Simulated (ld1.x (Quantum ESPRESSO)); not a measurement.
# Pseudopotential generation for Tb (Z = 65): TM, LDA (PZ), scalar-relativistic.

| Item | Value |
| --- | --- |
| Element | terbium |
| Generator | ld1.x (Quantum ESPRESSO) 7.5 |
| Type | norm-conserving Troullier–Martins (Kleinman–Bylander form) |
| Functional | LDA (PZ) |
| Relativity | scalar-relativistic |
| Frozen core | [Kr] 4d10 |
| Valence charge | 19 |
| Reference configuration | 4f9 5s2 5p6 5d0 6s2 6p0 |
| Partial waves | 5p (bound): rc 1.65 bohr; 5d (bound, empty): rc 2.55 bohr; 4f (bound): rc 0.75 bohr; 5s (bound): rc 1.60 bohr |
| Local potential | the s channel |
| Core correction | none |

Occupied shells without a wave of their own: 6s. They enter only through the test configuration that unscreens the potential.

All-electron outer shells of the reference configuration (LDA (PZ), scalar-relativistic, ld1.x):

| shell | level (eV) | outermost node (bohr) | outermost maximum (bohr) |
| --- | --- | --- | --- |
| 4p | -279.78 | 0.28 | 0.53 |
| 4d | -146.78 | 0.26 | 0.55 |
| 5s | -47.62 | 0.64 | 1.18 |
| 5p | -24.94 | 0.69 | 1.35 |
| 6s | -3.86 | 1.60 | 3.45 |
| 4f | -3.24 | – | 0.56 |
| 5d | -1.47 | 0.78 | 2.14 |
| 6p | -1.22 | 1.96 | 4.83 |

Task: Does the generator finish with these settings?

Result: No. ld1.x (Quantum ESPRESSO) 7.5 stopped with "run_pseudo: Errors in PS-KS equation": the pseudo-atom solver did not find the valence states with the expected number of nodes, which is the usual sign of a ghost state.

Run time: the run behind this lasted 0.76 s of wall time on one thread (processor not recorded).
